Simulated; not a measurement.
Two members of one family (Tetramethylammonium salts), computed with an electronic-structure code in the gas phase. The two geometries come from different levels. Binding counts from free atoms in the multiplicity of their measured ground term, without zero-point energy. The structures are stationary points that may keep the symmetry of their start.

First: tetramethylammonium tetrafluoroborate (singlet, charge 0, PBE-D4/def2-SVP geometry).

Cartesian coordinates in Å:
```
C -0.397 2.142 -0.873
N -0.144 0.780 -0.313
C 0.699 0.889 0.933
C 0.584 -0.061 -1.333
C -1.457 0.122 0.033
H 0.570 2.629 -1.095
H -0.990 2.048 -1.802
H -0.956 2.742 -0.132
H 0.181 1.560 1.642
H 0.811 -0.125 1.365
H 1.681 1.310 0.653
H -0.078 -0.196 -2.207
H 1.504 0.478 -1.628
H 0.832 -1.035 -0.870
H -2.079 0.090 -0.880
H -1.951 0.727 0.815
H -1.247 -0.901 0.399
F 1.711 -2.039 0.672
B 0.495 -2.681 1.074
F -0.361 -2.715 -0.072
F 0.724 -3.940 1.579
F -0.130 -1.826 2.039
```

```
               level  HOMO (eV)  LUMO (eV)  gap (eV)  binding per atom (eV)
     PBE-D4/def2-SVP      -6.41      -0.85      5.56                   4.26
 r2SCAN-D4/def2-TZVP      -7.41      -0.65      6.76                   4.12
r2SCANh-D4/def2-TZVP      -8.20      -0.36      7.84                   4.10
    PBE0-D4/def2-SVP      -8.64       0.04      8.67                   4.18
   PBE0-D4/def2-TZVP      -9.02      -0.35      8.67                   4.12
```

Second: tetramethylammonium trifluoroacetate (singlet, charge 0, PBE0-D4/def2-SVP geometry).

```csv
atom,x (Å),y (Å),z (Å)
C1,0.3629,0.4188,1.5939
N2,-0.6423,-0.5820,1.1262
C3,-1.6282,0.0963,0.2302
C4,-1.3446,-1.1820,2.2822
C5,0.0752,-1.6378,0.3507
H6,-0.1668,1.2531,2.0705
H7,1.0268,-0.0701,2.3191
H8,0.9403,0.7385,0.7053
H9,-1.0947,0.5287,-0.6505
H10,-2.3637,-0.6515,-0.0967
H11,-2.1306,0.8829,0.8071
H12,-0.6139,-1.6797,2.9340
H13,-1.8599,-0.3896,2.8410
H14,-2.0773,-1.9136,1.9193
H15,0.7278,-2.1907,1.0402
H16,0.6843,-1.1209,-0.4140
H17,-0.6657,-2.3143,-0.0930
O18,1.6772,0.4587,-1.0961
C19,1.0338,1.0328,-2.0014
O20,-0.1872,1.2058,-2.1134
C21,1.8724,1.6315,-3.1604
F22,1.4637,1.1538,-4.3422
F23,1.7368,2.9633,-3.1995
F24,3.1734,1.3680,-3.0524
```

Problem. Estimate the same table for the second.

Solution. 
```tsv
level	HOMO (eV)	LUMO (eV)	gap (eV)	binding per atom (eV)
PBE-D4/def2-SVP	-4.46	-0.67	3.79	4.33
r2SCAN-D4/def2-TZVP	-5.23	-0.49	4.75	4.14
r2SCANh-D4/def2-TZVP	-5.86	-0.21	5.65	4.10
PBE0-D4/def2-SVP	-6.26	0.19	6.45	4.21
PBE0-D4/def2-TZVP	-6.55	-0.24	6.32	4.14
```

Wall time of the runs: PBE-D4/def2-SVP single point (2 runs, 22 to 24 atoms), 2.9 to 4.5 s each on 4 to 6 threads; PBE0-D4/def2-SVP single point (2 runs, 22 to 24 atoms), 4.7 to 8 s each on 4 to 6 threads; r2SCAN-D4/def2-TZVP single point (2 runs, 22 to 24 atoms), 14 to 22 s each on 4 to 6 threads; PBE-D4/def2-SVP relaxation (22 atoms), 43 s on 4 threads; PBE0-D4/def2-SVP relaxation (24 atoms), 45 s on 6 threads; r2SCANh-D4/def2-TZVP single point (4 runs, 22 to 24 atoms), 17 s to 5.1 min each on 4 to 6 threads; PBE0-D4/def2-TZVP single point (8 runs, 22 to 24 atoms), 19 s to 8.4 min each on 4 to 6 threads. They ran on Arm Neoverse N1 or Arm Neoverse V2. Each time covers all that its run computed. The hosts were shared with other jobs. The program was a development build.
